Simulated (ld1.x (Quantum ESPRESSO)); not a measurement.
radium (Ra): excitation energies, all-electron against TM

ld1.x (Quantum ESPRESSO) 7.5 input, shortened:

```
&input
   title='Ra', zed=88., rel=1, dft='PBE', iswitch=3,
   config='[Rn] 6d0 7s2 7p0'
 /
 &inputp
   pseudotype=2, tm=.true., lloc=-1, rcloc=3.65,
   nlcc=.true., new_core_ps=.true.
 /
3
6S  1  0   2.00   0.00  2.95  2.95  0.0
6P  2  1   6.00   0.00  3.55  3.55  0.0
6D  3  2   0.00   0.00  4.05  4.05  0.0
 &test
   configts(1)='6s2 6p6 6d0 7s2 7p0'
 /
```

Occupied shells without a wave of their own: 7s. They enter only through the test configuration that unscreens the potential, and ld1.x also counts them in the model core charge.

Energies are relative to the spin-unpolarised reference configuration 6s2 6p6 6d0 7s2 7p0; without spin polarisation the order of configurations can differ from experiment.

ld1.x takes every shell without a wave as core, so the model core holds the 7s electrons as well and exchange and correlation see them twice. This cancels in the reference configuration, but the file is broken for other ones, and its errors say nothing about a proper core correction.

| valence configuration | charge | ΔE all-electron (eV) | error AE − PS (meV) |
| --- | --- | --- | --- |
| 6s2 6p6 6d0 7s1 7p0 | +1 | 5.445 | -1436 |
| 6s2 6p6 6d0 7s0 7p0 | +2 | 15.593 | -4163 |
| 6s2 6p6 6d0 7s1.5 7p0 | +0.5 | 2.169 | -582 |
| 6s2 6p5 6d0 7s2 7p0 | +1 | 20.797 | +27 |
| 6s2 6p6 6d0.5 7s1.5 7p0 | 0 | 0.987 | -469 |
| 6s2 6p6 6d0 7s1 7p1 | 0 | 2.341 | -1097 |
| 6s2 6p6 6d1 7s0 7p0 | +1 | 7.080 | -2834 |

These tests converged, but a pseudo level misses the all-electron one widely, so the file describes the atom poorly there or has found another state: 6s2 6p6 6d0 7s1 7p0: 7s by 2.0 eV; 6s2 6p6 6d0 7s0 7p0: 6p by 2.0 eV; 6s2 6p6 6d0 7s1.5 7p0: 7s by 1.4 eV; 6s2 6p6 6d0.5 7s1.5 7p0: 7s by 1.1 eV; 6s2 6p6 6d0 7s1 7p1: 7s by 1.4 eV; 6s2 6p6 6d1 7s0 7p0: 6d by 1.1 eV.

The potential misses its own reference levels by up to 0.9 eV.

The calculation behind this took 2.6 s on one thread (processor not recorded).
